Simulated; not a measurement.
C2H10GaN (`C[NH+](C)[GaH3-]`), relaxed with RKS PBE-D4/def2-SVP from a rough embedded geometry. The force threshold is 0.03 eV/Å; the program also tests the step.

Total charge 0; spin multiplicity 1.

Start:

```xyz
14

C    -0.765    0.392    1.140
N     0.366    0.068    0.312
C     0.639    1.156   -0.596
Ga   -0.080   -1.528   -0.699
H    -0.939   -0.426    1.932
H    -0.520    1.341    1.796
H    -1.702    0.594    0.605
H     1.186   -0.062    0.878
H    -0.238    1.404   -1.283
H     1.505    0.930   -1.293
H     0.907    2.108   -0.077
H     1.219   -1.904   -1.621
H    -1.325   -1.335   -1.501
H    -0.253   -2.738    0.407
```

```csv
step,energy (eV),largest force (eV/Å),largest move (Å)
1,-56081.7426,3.494,0.000
2,-56082.3710,1.309,0.184
3,-56082.4608,0.347,0.174
4,-56082.5028,0.084,0.084
5,-56082.5066,0.052,0.031
6,-56082.5071,0.012,0.016
```

End:

```xyz
14

C    -0.761    0.426    1.223
N     0.336    0.098    0.296
C     0.656    1.197   -0.630
Ga   -0.075   -1.732   -0.775
H    -0.919   -0.419    1.919
H    -0.555    1.353    1.803
H    -1.692    0.569    0.640
H     1.177   -0.128    0.845
H    -0.214    1.372   -1.293
H     1.515    0.906   -1.263
H     0.892    2.142   -0.092
H     1.280   -1.831   -1.609
H    -1.387   -1.251   -1.540
H    -0.255   -2.703    0.476
```

Hardware: 4 threads of a server CPU on a shared host. Wall time 20 s, peak host memory 0.2 GiB.
